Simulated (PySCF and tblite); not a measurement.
Results of a calculation; reference values are marked as such.
4 regioisomers of C₇H₁₂Si:

```tsv
isomer	SMILES
A	[SiH3:1][C@H:2]1[C@H:3]2[CH:4]=[CH:5][C@@H:6]1[CH2:7][CH2:8]2
B	[SiH3:1][C@H:2]1[CH2:3][C@H:4]2[CH:5]=[CH:6][C@@H:7]1[CH2:8]2
C	[SiH3:1][C:2]1=[CH:3][C@H:4]2[CH2:5][CH2:6][C@@H:7]1[CH2:8]2
D	[SiH3:1][C@:2]12[CH:3]=[CH:4][C@H:5]([CH2:6][CH2:7]1)[CH2:8]2
```

Protocol: conformer search, at most 2 conformers an isomer, GFN2-xTB geometries, energies B3LYP/def2-SVP (IEF-PCM, acetonitrile) (D3(BJ) added where defined), weights at 298.15 K with GFN2-xTB thermal terms. Programs: PySCF with density fitting and tblite.

Problem. Rank the isomers by free energy at 298.15 K.

Solution. 
| isomer | ΔG (kcal/mol) | ΔE, lowest conformer | conformers | largest weight % | rms dipole (D) |
| --- | --- | --- | --- | --- | --- |
| C | 0.0 | 0.0 | 1 | 100 | 1.24 |
| D | 4.2 | 4.3 | 1 | 100 | 0.97 |
| B | 5.3 | 5.2 | 1 | 100 | 1.00 |
| A | 5.4 | 5.4 | 1 | 100 | 1.20 |

ΔG is for one enantiomer.

The calculation behind this (20 atoms in its input) took 5.8 min on one thread of Arm Neoverse V1, with a peak memory of 1.2 GiB. The host was shared with other jobs, which can slow a run.
